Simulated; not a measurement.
Reaction (hydrogenolysis of a C–C bond): `F/C(Cl)=C\C(F)F` + H₂ → `C=C(F)Cl` + `FCF`

Gas-phase electronic energies from the program, PBE0-D4/def2-TZVP geometries. CBS: MP2 limit from def2 TZ/QZ plus the TZ coupled-cluster correction, frozen cores. This one scheme is used for every species. DFT in def2-TZVPP. B3LYP here is the variant with VWN-RPA as its local correlation; programs differ in this. Each species was taken in one conformer, which may not be the lowest.

`F/C(Cl)=C\C(F)F`:

Cartesian coordinates in Å:
```
F 0.787 -1.844 0.288
C -0.101 -1.030 0.835
Cl -0.831 -1.711 2.213
C -0.372 0.168 0.348
C 0.298 0.711 -0.860
F -0.631 1.010 -1.807
F 0.930 1.875 -0.553
H -1.108 0.790 0.838
H 1.029 0.030 -1.301
```

H₂:

Cartesian coordinates in Å:
```
H -0.336 -0.101 -0.127
H 0.336 0.101 0.127
```

`C=C(F)Cl`:

Z-matrix (Å, degrees):
```
C
C 1 1.318
H 1 1.081 2 119.5
H 1 1.079 2 120.5 3 -180.0
F 2 1.324 1 122.7 3 -0.0
Cl 2 1.709 1 125.5 3 -180.0
```

`FCF`:

```xyz
5

F    -1.081    0.708   -0.211
C     0.012   -0.038    0.062
F     0.857    0.032   -0.990
H     0.510    0.377    0.942
H    -0.297   -1.079    0.197
```

Is it downhill or uphill in electronic energy at CCSD(T)/CBS, and by how much? (An estimate is asked.)

Computed: Downhill: ΔE = -45.0 kJ/mol.

What do these levels give: B3LYP-D4, B2PLYP, PBE0, CAM-B3LYP, CCSD/def2-SVP, HF/def2-TZVPP? (Estimate.)

Computed: B3LYP-D4 -45.2, B2PLYP -49.4, PBE0 -48.0, CAM-B3LYP -50.5, CCSD/def2-SVP -44.6, HF/def2-TZVPP -68.4 kJ/mol.

Largest T1 diagnostic among the species: 0.012.

From PBE to PBE0 (25 % exact exchange), in def2-TZVPP and without D4, ΔE moves by −4.8 kJ/mol. The D4 term adds +8.3 kJ/mol with B3LYP and +4.7 kJ/mol with PBE0; it sums over pairs of atoms, weighted by their polarisabilities, and B3LYP, whose exchange is more repulsive, gets the larger term.

Wall-clock times of runs on species here (2 to 9 atoms): CCSD(T)/def2-SVP single point (4 runs), 0.1 to 11 s each; PBE0-D4/def2-TZVPP single point (4 runs), 0.05 to 3.7 s each; B3LYP-D4/def2-TZVPP single point (4 runs), 0.1 to 6 s each; CCSD(T)/def2-TZVPP single point (4 runs), 0.1 s to 5.4 min each; PBE0-D4/def2-TZVP relaxation (4 runs), 0.15 to 31 s each; PBE0-D4/def2-TZVP vibrational analysis (4 runs), 0.15 s to 2.5 min each. They ran on 2 to 4 threads (processor not recorded). The program was a development build.
